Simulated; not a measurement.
Reactions of Cl₂GeH₄OSi (`O[SiH](Cl)[GeH2][Cl]`).

Isolated molecules relaxed with PBE0-D4/def2-TZVP; ΔE leaves out vibrations. CBS: MP2 limit from def2 TZ/QZ plus the TZ coupled-cluster correction, frozen cores. This one scheme is used for every species. Functionals use def2-TZVPP. For Br, Ge outer-core shells are correlated without core-valence functions, which leaves a few kJ/mol of doubt a bond. Scalar relativity is left out up to krypton. One conformer a species, not always the lowest.

```json
{"reaction": "`O[SiH](Cl)[GeH2][Cl]` + `CO[SiH2]Br` → `[Cl][GeH2][SiH2]Br` + `CO[SiH](O)Cl`", "PBE0-D4 (eV)": "-0.16", "MP2/CBS(def2) (eV)": "-0.15", "HF/CBS(def2) (eV)": "-0.23", "CCSD(T)/CBS(def2) (eV)": "-0.16"}
{"reaction": "`O[SiH](Cl)[GeH2][Cl]` + H₂S → `O[SiH](S)Cl` + `[Cl][GeH3]`", "PBE0-D4 (eV)": "-0.49", "MP2/CBS(def2) (eV)": "-0.58", "HF/CBS(def2) (eV)": "-0.67", "CCSD(T)/CBS(def2) (eV)": "-0.52"}
{"reaction": "`O[SiH](Cl)[GeH2][Cl]` + H₂ → `O[SiH](Cl)[GeH3]` + HCl", "PBE0-D4 (eV)": "0.56", "MP2/CBS(def2) (eV)": "0.64", "HF/CBS(def2) (eV)": "0.47", "CCSD(T)/CBS(def2) (eV)": "0.55"}
{"reaction": "`O[SiH](Cl)[GeH2][Cl]` + `[OH][GeH3]` → `O[SiH](Cl)[O][GeH3]` + `[Cl][GeH3]`", "PBE0-D4 (eV)": "-1.14", "MP2/CBS(def2) (eV)": "-1.32", "HF/CBS(def2) (eV)": "-1.65", "CCSD(T)/CBS(def2) (eV)": "-1.29"}
{"reaction": "`O[SiH](Cl)[GeH2][Cl]` + `C[SiH2]Br` → `Cl[SiH2][GeH2][Cl]` + `C[SiH](O)Br`", "PBE0-D4 (eV)": "-0.01", "MP2/CBS(def2) (eV)": "-0.01", "HF/CBS(def2) (eV)": "-0.08", "CCSD(T)/CBS(def2) (eV)": "-0.02"}
```

Largest T1 diagnostic: 0.012, for `O[SiH](Cl)[GeH3]`.

Wall times of runs on species here (2 to 10 atoms): PBE0-D4/def2-TZVPP single point (15 runs), 0.05 to 4.4 s each; PBE0-D4/def2-TZVP vibrational analysis (11 runs), 0.15 s to 2 min each. They ran on 2 to 4 threads of various AMD EPYC, Arm Neoverse and Intel Xeon processors (where recorded). Some hosts were shared, so the times are rough. The program was a development build.
